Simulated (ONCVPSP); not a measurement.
## curium (Cm): ONCV pseudisation with Wu-Cohen, scalar-relativistic reference atom.

* Element: curium (Cm)
* Generator: ONCVPSP 4.0.1
* Type: optimised norm-conserving Vanderbilt (ONCV)
* Functional: Wu-Cohen
* Relativity: scalar-relativistic
* Frozen core: [Xe] 4f14 5d10
* Valence charge: 18
* Reference configuration: 5f7 6s2 6p6 6d1 7s2
* Partial waves: 6s+7s: rc 2.05 bohr, ncon 4, nbas 8, qcut 4.7 1/bohr, 2 projectors; 6p: rc 1.60 bohr, ncon 4, nbas 8, qcut 5.6 1/bohr, 1 projector; 6d: rc 3.65 bohr, ncon 4, nbas 8, qcut 3.6 1/bohr, 1 projector; 5f: rc 1.45 bohr, ncon 4, nbas 9, qcut 11.2 1/bohr, 2 projectors, debl 3.2 Ha
* Local potential: polynomial inside 1.05 bohr (lpopt 5, dvloc0 0 Ha)
* Core correction: none

- Cutoffs needed: 51 Ha and 64 Ha (the cutoffs (Ha) at which the residual kinetic energy of the hardest occupied pseudo-wave falls to 1 and 0.1 mHa per electron)
- Ghost test: ghosts flagged at negative energy: s at -264.2 eV, p at -177.5 eV, d at -30.2 eV; no localised positive-energy state flagged; a true bound ghost makes a file unfit for plane-wave use
- Configuration tests: 2 of 4 tests not solved or not reliable

Time and hardware: the ONCVPSP run behind this took 7.2 s of wall time on one thread (processor not recorded).
